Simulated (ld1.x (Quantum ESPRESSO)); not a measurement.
# Tl (Z = 81): PAW pseudisation with PBEsol, non-relativistic reference atom.

ld1.x (Quantum ESPRESSO) 7.5 was run on this input:

```
&input
   title='Tl', zed=81., rel=0, dft='PBESOL', iswitch=3,
   config='[Xe] 4f14 5d10 6s2 6p1',
   nld=3, rlderiv=2.20, eminld=-7.0, emaxld=5.0, deld=0.02
 /
 &inputp
   pseudotype=3, lpaw=.true., tm=.true., lloc=-2, rcloc=1.55,
   nlcc=.true., new_core_ps=.true.,
   which_augfun='PSQ', rmatch_augfun=1.20,
   file_pseudopw='Tl.UPF', file_wfcaegen='ae.wfc', file_wfcncgen='nc.wfc', file_beta='beta', file_chi='chi', file_wfcusgen='us.wfc'
 /
6
6S  1  0   2.00   0.00  1.60  1.90  0.0
6S  1  0   0.00   0.40  1.60  1.90  0.0
5P  2  1   6.00   0.00  1.50  1.90  0.0
6P  3  1   1.00   0.00  1.50  1.90  0.0
5D  3  2  10.00   0.00  1.90  2.00  0.0
5D  3  2   0.00   0.35  1.90  2.00  0.0
 &test
   configts(1)='5p6 5d10 6s2 6p1'
 /
```

Command:

```bash
ld1.x < Tl.in > Tl.out
```

Resulting log (shortened: banner, matrices, multipoles, cross overlaps and the repeated all-electron block are left out):

```
[... start of the log left out ...]
     s(6S/6S) =  1.000000  <r> =   2.8234  <r2> =    9.0999  r(max) =   2.3527
     s(6P/6P) =  1.000000  <r> =   3.8340  <r2> =   17.2460  r(max) =   3.0209

     ------------------------ End of All-electron run ------------------------

     --------------------- Generating PAW atomic setup --------------------

      Generating local potential from pseudized AE potential:
      Matching radius rcloc =   1.5500
      Enforcing V''(0)=0 (lloc=-2)

      Local pseudo, rcloc= 1.538 Estimated cut-off energy=    13.69 Ry

      Computing core charge for nlcc:

       r > 0.74 : true rho core
      Core charge pseudized with two Bessel functions
      Integrated core pseudo-charge :  31.12
      Wfc-us  6S rcutus= 1.879  Estimated cut-off energy=    33.57 Ry
      Wfc-us  6S rcutus= 1.879  Estimated cut-off energy=    12.13 Ry
      Wfc-us  5P rcutus= 1.879  Estimated cut-off energy=    25.02 Ry
      Wfc-us  6P rcutus= 1.879  Estimated cut-off energy=    46.59 Ry
      Wfc-us  5D rcutus= 2.025  Estimated cut-off energy=    29.19 Ry
      Wfc-us  5D rcutus= 2.025  Estimated cut-off energy=    49.39 Ry

     Required augmentation: PSQ   radius:    1.200000

     Q pseudized with Bessel functions
     Expected ecutrho=     360.3896 due to l1=  2   l2=  2

 %%%%%%%%%%%%%%%%%%%%%%%%%%%%%%%%%%%%%%%%%%%%%%%%%%%%%%%%%%%%%%%%%%%%%%%%%%%%%%
     Error in routine new_paw_hamiltonian (1):
     negative rho
 %%%%%%%%%%%%%%%%%%%%%%%%%%%%%%%%%%%%%%%%%%%%%%%%%%%%%%%%%%%%%%%%%%%%%%%%%%%%%%

     stopping ...
```

The run stopped because the spherical valence density built from the smooth waves and the augmentation charge turned negative at some radius.

The run took about 0.15 s on one core of a shared server CPU.
